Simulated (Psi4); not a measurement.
C2H5S, doublet, geometry from GFN2-xTB.

The Psi4 input:
```
memory 2 GB

molecule {
0 2
C     1.61539525    0.63943463   -0.03512315
C     0.21878868    0.89346518    0.00021965
S    -0.81137019   -0.79030408    0.02102048
H    -1.99136572   -0.17871072   -0.04841009
H    -0.12927624    1.36835515    0.91318129
H    -0.17336809    1.36397293   -0.89715921
H     2.16151512    0.45934979    0.87196639
H     2.10931445    0.43449933   -0.96648507
}

set {
  basis sto-3g
  reference uhf
}

energy('mp2')
print_variables()
```

Task: What number of basis functions does Psi4 with MP2/STO-3G give?

Result: 24

Task: Give the SCF-reference <S^2> at the level MP2/STO-3G.

Result: 0.801

These values belong to the state on which the SCF converged, which isn't shown to be the lowest.
